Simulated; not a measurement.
Results of a calculation; reference values are marked as such.
The francium ion Fr4+, 83 electrons, occupied as [Hg] 6p3. Level of theory: scalar-relativistic Kohn-Sham, XLYP, spin-polarised, spherical densities, point nucleus; open shells are filled with parallel spins first (spin-orbit coupling, left out, can overturn this in heavy ions) (a radial shooting solver on a logarithmic mesh with Libxc functionals).

X-ray form factor f0, the Fourier transform of the density (f0(0) = 83):

sin(theta)/lambda (1/angstrom),f0 (electrons)
0.05,82.204
0.1,79.979
0.15,76.733
0.2,72.951
0.25,69.034
0.3,65.229
0.4,58.318
0.5,52.357
0.6,47.222
0.8,39.038
1,32.855
1.25,26.773
1.5,22.060
2,16.290

Time and hardware: the calculation behind this needed 0.41 s on one thread (processor not recorded).
